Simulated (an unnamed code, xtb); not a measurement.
One start relaxed at several levels (xtb for GFN2-xTB, else the unnamed code in def2-TZVP; the unnamed code runs restricted): GeC(CH3)2, start arrangement: one intended bridge.

```xyz
10

Ge    -0.5903    -1.6761    -1.0378
C      0.0154    -0.3922     0.3136
C      0.4641    -0.0850     1.7386
H      0.4603    -1.0023     2.3283
H      1.4750     0.3300     1.7216
H     -0.2208     0.6377     2.1893
C     -0.3865     0.3462    -1.6291
H     -0.0882     1.2869    -1.1663
H      0.2805     0.1240    -2.4621
H     -1.4094     0.4306    -1.9960
```
Charge 0, spin multiplicity 1.

The start has about Cs symmetry, which a relaxation tends to keep; saddle points are then followed down their imaginary modes, and whether a run stops on one can hang on numerical noise. Bonds are judged by distance (1.2 times the sum of covalent radii, 1.32 for bridging hydrogen, 1.5 where pieces are held stiffly; atoms across a flat four-ring of two O, N, S or halogen bridges, and doubly bridged s-block atoms, are not joined).

| level | first stationary point | lowering from it (kcal/mol) | final structure | point group | C–C bonds (Å) | C–Ge bonds (Å) | C–H bonds (Å) | lowest mode (cm⁻¹) | rough cost (core-s, shared machine) |
|---|---|---|---|---|---|---|---|---|---|
| GFN2-xTB | first-order saddle, 177i cm⁻¹ | 1.8 | three-dimensional, 9 bonds (1 C with 3 neighbours, 2 C with 4 neighbours, 1 Ge with 1 neighbour) C[C](C)=[Ge] | C2v | 1.508 | 1.827 | 1.091 to 1.092 | 132 | - |
| B3LYP (VWN5)-D3(BJ) | ? | ? | three-dimensional, 9 bonds (1 C with 3 neighbours, 2 C with 4 neighbours, 1 Ge with 1 neighbour) C[C](C)=[Ge] | C2v | ? | ? | ? | ? | 500 |

Q: Estimate the withheld B3LYP (VWN5)-D3(BJ) entries.

A: 
- B3LYP (VWN5)-D3(BJ), first stationary point: first-order saddle, 224i cm⁻¹
- B3LYP (VWN5)-D3(BJ), lowering from it (kcal/mol): 3.0
- B3LYP (VWN5)-D3(BJ), C–C bonds (Å): 1.504
- B3LYP (VWN5)-D3(BJ), C–Ge bonds (Å): 1.819
- B3LYP (VWN5)-D3(BJ), C–H bonds (Å): 1.094 to 1.097
- B3LYP (VWN5)-D3(BJ), lowest mode (cm⁻¹): 111

The multiplicity was held at 1; other spin states were not compared, and one may lie lower.
